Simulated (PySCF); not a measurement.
Highest occupied level (eV) of eight silicon and germanium compounds: PBE beside ωB97X, computed with PySCF for isolated molecules in the bases named; differences from unrounded values. The eight are the first of their class met in an unordered collection, after screening for sound electronic states; none was chosen by its value. Each molecule has one DFT geometry for both levels.

```tsv
molecule	basis	ωB97X
C₂H₇GeN, SMILES C=[CH][GeH2][NH2]	def2-TZVP	-9.56
C2H4F2Si2, SMILES C#C[Si@H](F)[SiH2]F	def2-TZVP	-10.46
CH5N3OSi, SMILES N#CO[SiH](N)N	def2-TZVP	-10.62
C₃H₈OSi, SMILES C[SiH2]CC=O	def2-TZVP	-9.99
CH8FNOSi2, SMILES N[SiH2][Si@@H](O)CF	def2-TZVP	-9.20
Si(CF3)(F)(H)2 (CH2F4Si), SMILES C(F)(F)([SiH2]F)F	def2-TZVP	-12.16
C₃H₁₀ClNSi, SMILES C[C@@H](N)[Si@H](C)Cl	def2-TZVP	-9.48
C4H7ClSi, SMILES C1[C@H](CC=1Cl)[SiH3]	def2-TZVP	-9.28
```

Estimate the PBE values and say how PBE differs from ωB97X over the set. (An estimate is asked for; the answer gives what the named calculation found.)


| molecule | PBE | difference |
|---|---|---|
| C₂H₇GeN, SMILES C=[CH][GeH2][NH2] | -5.74 | 3.82 |
| C2H4F2Si2, SMILES C#C[Si@H](F)[SiH2]F | -6.97 | 3.49 |
| CH5N3OSi, SMILES N#CO[SiH](N)N | -6.72 | 3.90 |
| C₃H₈OSi, SMILES C[SiH2]CC=O | -5.96 | 4.03 |
| CH8FNOSi2, SMILES N[SiH2][Si@@H](O)CF | -5.60 | 3.59 |
| Si(CF3)(F)(H)2 (CH2F4Si), SMILES C(F)(F)([SiH2]F)F | -8.09 | 4.08 |
| C₃H₁₀ClNSi, SMILES C[C@@H](N)[Si@H](C)Cl | -5.57 | 3.91 |
| C4H7ClSi, SMILES C1[C@H](CC=1Cl)[SiH3] | -5.91 | 3.37 |
PBE lies below ωB97X in 0 and above it in 8 of the eight; the mean signed difference is 3.77 and the largest 4.08 eV.
